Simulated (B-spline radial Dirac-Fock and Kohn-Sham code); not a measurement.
# The free uranium atom: differential elastic cross section for positrons at 50.8 keV

These are calculated numbers from a radial finite-basis atomic code; the model is relativistic (Dirac) partial waves in the static field of the Dirac-Fock atom, without polarisation or absorption potentials.

| θ (°) | dσ/dΩ (a₀²/sr) | Sherman function |
| --- | --- | --- |
| 0 | 1250 | 0.000 |
| 0.5 | 760 | 0.000 |
| 1 | 315 | 0.000 |
| 2 | 78.9 | 0.000 |
| 4 | 12.0 | 0.000 |
| 8 | 1.43 | 0.000 |
| 12 | 0.385 | 0.001 |
| 16 | 0.152 | 0.001 |
| 24 | 0.0388 | 0.002 |
| 32 | 0.0141 | 0.003 |
| 45 | 0.00425 | 0.005 |
| 60 | 0.00157 | 0.007 |
| 75 | 0.000739 | 0.008 |
| 90 | 0.000413 | 0.008 |
| 105 | 0.000263 | 0.008 |
| 120 | 0.000186 | 0.007 |
| 135 | 0.000144 | 0.006 |
| 150 | 0.000121 | 0.004 |
| 165 | 0.000109 | 0.002 |
| 180 | 0.000105 | 0.000 |

The total elastic cross section is 1.66 a₀², the first transport cross section 0.0117 a₀² and the second, weighted with (3/2) sin²θ, 0.0277 a₀². The mean deflection is ⟨1 − cos θ⟩ = 0.00703, and 0.079 % of the collisions scatter beyond 90°.
